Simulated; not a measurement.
Basis sets compared for V(OiPr)2(OMe)2 (C8H20O4V). Charge 0, multiplicity 2. Geometry PBE-D4/def2-SVP. The program on 2 threads of AMD EPYC 7R13 on a shared host and a share (18 GiB) of an NVIDIA H100 80GB HBM3; times are rough, and most runs start from earlier orbitals.

```csv
atom,x (Å),y (Å),z (Å)
C1,1.652,-0.705,-1.685
C2,3.146,-0.933,-1.902
C3,0.914,-0.292,-2.960
C4,-1.523,-1.539,1.669
C5,-2.428,-1.984,0.519
C6,-2.175,-0.475,2.556
C7,-1.378,2.438,-1.089
C8,1.699,1.734,2.423
O9,1.498,0.312,-0.692
O10,-0.278,-1.074,1.142
O11,-1.251,1.130,-0.579
O12,0.491,1.673,1.701
V13,0.108,0.504,0.406
H14,1.197,-1.649,-1.295
H15,3.625,-0.005,-2.276
H16,3.319,-1.741,-2.642
H17,3.636,-1.218,-0.950
H18,-0.160,-0.118,-2.745
H19,1.345,0.647,-3.364
H20,0.994,-1.078,-3.738
H21,-1.273,-2.425,2.300
H22,-2.662,-1.117,-0.133
H23,-3.379,-2.407,0.901
H24,-1.925,-2.758,-0.094
H25,-1.477,-0.138,3.347
H26,-2.468,0.408,1.950
H27,-3.088,-0.875,3.042
H28,-0.965,3.200,-0.387
H29,-2.453,2.668,-1.257
H30,-0.848,2.539,-2.065
H31,1.677,1.047,3.301
H32,1.852,2.768,2.805
H33,2.578,1.465,1.792
```

Single mean-field runs in def2-TZVP are fitted with def2-universal-jkfit.

Binding counts from free atoms (C triplet, O triplet, V quartet, H doublet) in the same basis, without a counterpoise term.

| level | functions | energy (Eh) | HOMO (eV) | LUMO (eV) | binding per atom (eV) | wall time |
| --- | --- | --- | --- | --- | --- | --- |
| PBE-D4/def2-SVP | 299 | -1560.4304 | -3.53 | -2.51 | – | 5 s |
| PBE0-D4/def2-SVP | 299 | -1560.4649 | -6.32 | -1.86 | 4.22 | 11 s |

(1) Estimate the rows for PBE-D4/def2-TZVP (with forces), PBE0-D4/def2-TZVP.

Results:

(1) 
| level | functions | energy (Eh) | HOMO (eV) | LUMO (eV) | binding per atom (eV) | wall time |
| --- | --- | --- | --- | --- | --- | --- |
| PBE-D4/def2-TZVP (with forces) | 537 | -1561.2514 | -3.63 | -2.61 | – | 7 s |
| PBE0-D4/def2-TZVP | 537 | -1561.2770 | -6.33 | -1.83 | – | 6 s |
